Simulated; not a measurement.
System: sum formula CuOBrH, charge 0, multiplicity 2. The spin state was set by rule; other spins were not relaxed. SMILES: [OH][Cu][Br]

Atoms: Cu1, Br2, O3, H4. Bonds: Cu1-Br2, Cu1-O3, O3-H4.

Optimised bond lengths (Å) and angles (degrees) at several levels: SVWN5/def2-TZVP with the program; PBE0/def2-TZVP with the program; wB97X-V/def2-TZVP with the program.

```csv
coordinate,SVWN5/def2-TZVP,PBE0/def2-TZVP,wB97X-V/def2-TZVP
Cu1-Br2,2.153,2.195,2.193
Cu1-O3,1.737,1.754,1.747
O3-H4,0.977,0.963,0.964
Br2-Cu1-O3,177.1,177.7,177.8
Cu1-O3-H4,114.8,117.4,119.0
```
